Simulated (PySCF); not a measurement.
Frontier orbitals and the lowest excitations

Compound: Au(CO)(SMe), C2H3AuOS (singlet state).
Cartesian coordinates in Å at the PBE0-D3(BJ)/def2-SVP level; atoms count from 1:
```
atom  x, y, z in Å
Au1    0.4723   -0.9016    1.0567
C2     0.4041   -1.0191    2.9850
O3     0.3538   -1.0669    4.1158
S4     0.5823   -0.8135   -1.2197
C5    -0.3174    0.7171   -1.6465
H6    -1.3640    0.6852   -1.3147
H7    -0.3034    0.7896   -2.7431
H8     0.1723    1.6092   -1.2334
```

Method: TDDFT CAM-B3LYP/def2-SVPD, vertical, gas phase, core orbitals frozen in the response, def2 core potentials past Kr (PySCF 2.14.0, density-fitted response routines). Spin–orbit coupling is left out.

Frontier orbitals with the atoms that hold most of them (Löwdin shares over 4%, at most four atoms; ? is withheld):

```csv
orbital,ε (eV),atoms
LUMO+2,1.13,"S4 31%, Au1 28%, C5 12%, C2 9%"
LUMO+1,-1.10,"C2 40%, O3 27%, Au1 25%, S4 6%"
LUMO,?,?
HOMO,-7.45,"S4 72%, C5 11%, Au1 9%"
HOMO-1,-8.78,?
HOMO-2,-10.50,"Au1 50%, S4 28%, C5 12%, C2 6%"
HOMO-3,-11.24,"Au1 54%, S4 14%, C5 14%, C2 8%"
```

Question: Which atoms hold the HOMO-1, and with what shares?

Answer: S4 (bonded to Au and C) 60%; Au1 (bonded to C and S) 20%; C5 (bonded to S and 3 H) 12%.

Question: Give the leading atoms of the LUMO.

Answer: C2 (bonded to Au and O) 39%; Au1 (bonded to C and S) 27%; O3 (bonded to C) 26%; S4 (bonded to Au and C) 5%.

Question: What is the LUMO energy, and the HOMO–LUMO gap?

Answer: ε(LUMO) = -1.30 eV; the gap is 6.15 eV (0.2261 hartree).

Question: The HOMO–LUMO gap is 6.15 eV. Where does the response calculation put the lowest singlet, and from which orbitals?

Answer: S1 is at 3.35 eV (f = 0.0001), 2.80 eV below the gap, made of HOMO→LUMO (97%). 

Question: One configuration dominates each of S1, S2, S3, S4 and S8. Which, and how do the shares of the two leading atoms of either orbital change from the occupied to the empty one?

Answer: 
- S1 (3.35 eV, f 0.0001), HOMO→LUMO (97%): S4 72% → 5%, C5 11% → at most 3%, C2 at most 4% → 39%, Au1 9% → 27%; the Löwdin share of gold is 9% in HOMO and 27% in LUMO
- S2 (4.02 eV, f 0.126), HOMO→LUMO+1 (92%): S4 72% → 6%, C5 11% → at most 2%, C2 at most 4% → 40%, O3 at most 4% → 27%; the Löwdin share of gold is 9% in HOMO and 25% in LUMO+1
- S3 (4.65 eV, f 0.041), HOMO-1→LUMO (86%): S4 60% → 5%, Au1 20% → 27%, C2 at most 4% → 39%; the Löwdin share of gold is 20% in HOMO-1 and 27% in LUMO
- S4 (4.76 eV, f 0.017), HOMO-1→LUMO+1 (91%): S4 60% → 6%, Au1 20% → 25%, C2 at most 4% → 40%, O3 at most 4% → 27%; the Löwdin share of gold is 20% in HOMO-1 and 25% in LUMO+1
- S8 (5.88 eV, f 0.0084), HOMO-2→LUMO+1 (72%): Au1 50% → 25%, S4 28% → 6%, C2 6% → 40%, O3 at most 6% → 27%; the Löwdin share of gold is 50% in HOMO-2 and 25% in LUMO+1

The TDDFT CAM-B3LYP/def2-SVPD run behind this (8 atoms in its input) took 31 s on one thread (processor not recorded).
